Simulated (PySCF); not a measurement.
SMILES C#C[SiH2]SC (GFN2-xTB optimised geometry):

```
11

C      2.391     1.247     2.409
C      2.101     0.578     1.453
Si     1.542    -0.420     0.000
S     -0.612    -0.420     0.000
C     -0.926     1.372     0.000
H      2.667     1.825     3.245
H      1.901    -1.821     0.125
H      2.003     0.243    -1.219
H     -2.003     1.503     0.039
H     -0.532     1.815    -0.910
H     -0.462     1.821     0.873
```

Computed with PBE/def2-TZVP (PySCF).

Question: What are the frontier orbital energies and the dipole moment?

Answer: HOMO-2 -7.20 eV, HOMO-1 -6.99 eV, HOMO -5.67 eV, LUMO -1.43 eV, LUMO+1 -0.98 eV; dipole moment 1.59 D.

On the same geometry PBE0/def2-TZVP (PySCF) gives HOMO-2 -8.44 eV, HOMO-1 -8.18 eV, HOMO -6.86 eV, LUMO -0.54 eV, LUMO+1 -0.03 eV; dipole moment 1.68 D.

Meta-Löwdin charges at PBE/def2-TZVP: C1 -0.16, C2 -0.28, Si3 0.56, S4 -0.16, C5 -0.41, H6 0.18, H7 -0.06, H8 -0.08, H9 0.15, H10 0.13, H11 0.14.
